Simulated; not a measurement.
Results of a calculation; reference values are marked as such.
The xenon ion Xe+, configuration [Kr] 4d10 5s2 5p5. Code: a radial shooting solver on a logarithmic mesh with Libxc functionals. Model: non-relativistic Kohn-Sham, MS2 meta-GGA, spin-unpolarised, spherical densities, point nucleus; meta-GGA in the generalised Kohn-Sham scheme; relativity is left out, which matters for an element this heavy.

Unscreened Slater integrals over Kohn-Sham orbitals (eV).

integral     value
F0(5p,5p)   11.140
F2(5p,5p)   6.0315
F0(5p,5s)   11.851
G1(5p,5s)   8.0711
F0(5p,4d)   13.990
F2(5p,4d)   3.7063
G1(5p,4d)   1.0509
G3(5p,4d)  0.99827
F0(5p,4p)   14.144
F2(5p,4p)   3.2866
G0(5p,4p)  0.60559
G2(5p,4p)  0.78288
F0(5s,5s)   12.753
F0(5s,4d)   15.719
G2(5s,4d)   1.5611
F0(5s,4p)   15.930
G1(5s,4p)   1.0189
F0(4d,4d)   28.240
F2(4d,4d)   14.371
F4(4d,4d)   9.5711
F0(4d,4p)   29.727
F2(4d,4p)   15.270
G1(4d,4p)   19.426
G3(4d,4p)   12.111
F0(4p,4p)   31.483
F2(4p,4p)   16.614

Derived for the open shells (J is the average intra-shell exchange parameter used in DFT+U). 5p: J = F2/5 = 1.206 eV.

The calculation behind this needed 0.1 s of wall time on one thread of Intel Xeon Platinum 8488C. The host was shared with other jobs, which can slow a run.
